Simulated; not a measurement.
Consider the ligand exchange at a B–N bond: `BN=C=O` + `CB[SiH2]S` → `BS[SiH2]BC` + `N=C=O`.

Computed with an electronic-structure code on PBE0-D4/def2-TZVP structures; ΔE is electronic, products minus reactants. CBS: MP2 limit from def2 TZ/QZ plus the TZ coupled-cluster correction, frozen cores. This one scheme is used for every species. Functionals use def2-TZVPP. One conformer a species, not always the lowest.

| species | B2PLYP energy (Eh) |
| --- | --- |
| `BN=C=O` | -194.08953 |
| `CB[SiH2]S` | -754.58081 |
| `BS[SiH2]BC` | -780.02081 |
| `N=C=O` | -168.64047 |

Q: Work out ΔE.

A: ΔE = (-780.02081) + (-168.64047) − (-194.08953) − (-754.58081) = 0.00906 Eh = +0.25 eV. CCSD(T)/CBS gives +0.17 eV.

Largest T1 diagnostic among the species: 0.018.

In def2-TZVPP, CCSD(T) changes the Hartree–Fock value by −0.27 eV (the triples alone add −0.05 eV) and MP2 changes it by −0.28 eV. The D4 term adds −0.06 eV with B3LYP and −0.03 eV with PBE0; it sums over pairs of atoms, weighted by their polarisabilities, and B3LYP, whose exchange is more repulsive, gets the larger term.

B3LYP here is the variant with VWN-RPA as its local correlation; programs differ in this.

Wall times of runs on species here (4 to 13 atoms): PBE0-D4/def2-TZVPP single point (4 runs), 1.1 to 6.5 s each; CCSD(T)/def2-TZVPP single point (4 runs), 3.2 s to 6 min each. They ran on 2 to 4 threads of various AMD EPYC and Arm Neoverse processors (where recorded). Some hosts were shared, so the times are rough. The program was a development build.
